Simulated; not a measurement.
Cost and result up the ladder for Cu(pzH)(CF3) (C₄H₄CuF₃N₂) (14 atoms). Total charge 0; singlet. Geometry: PBE-D4/def2-SVP.

Cartesian coordinates in Å:
```
C 0.300 -0.955 1.397
C 0.592 -0.341 2.634
C 0.557 1.029 2.374
C -0.752 -0.394 -3.284
Cu -0.324 -0.228 -1.409
F -0.939 -1.697 -3.695
F 0.218 0.105 -4.126
F -1.908 0.261 -3.652
N 0.100 -0.025 0.442
N 0.260 1.166 1.055
H 0.224 -2.018 1.144
H 0.801 -0.827 3.592
H 0.719 1.900 3.017
H 0.152 2.024 0.511
```

The program on 4 threads of Arm Neoverse V2 on a shared host. Times are rough, and most runs start from the orbitals of an earlier one. ωB97M-V/def2-TZVP serves as the yardstick here, not as an exact answer. Differences are given only for rows in sets of like size (and for xTB, whose basis is part of the method), since another set adds its own error. Binding counts from free atoms at the same level (C triplet, Cu doublet, F doublet, N quartet, H doublet; other spins of the atoms weren't run), without zero-point energy or a counterpoise term.

Correlated methods freeze 18 core orbitals. No other spin state of charge 0 was run. Another isomer (singlet) lies 0.08 eV lower at PBE0-D4/def2-TZVP; other spin states weren't run for this one.

Correlated methods converge slowly with the basis.

```csv
level,functions,wall time,binding energy per atom (eV),difference from ωB97M-V/def2-TZVP (eV),remarks
PBE-D4/def2-SVP,177,2.3 s,4.64,–,–
PBE0-D4/def2-SVP,177,3 s,4.43,–,–
PBE-D4/def2-TZVP (with forces),348,6 s,4.53,0.22,–
r2SCAN-D4/def2-TZVP,348,9.5 s,4.33,0.02,–
PBE0-D4/def2-TZVP,348,10 s,4.33,0.03,–
BHLYP-D4/def2-TZVP,348,10 s,4.03,-0.27,–
MP2/def2-TZVP,348,11 s,4.30,0.00,test for broken spin undecided
B97M-V/def2-TZVP,348,20 s,4.28,-0.02,–
ωB97M-V/def2-TZVP,348,22 s,4.30,0.00,–
```
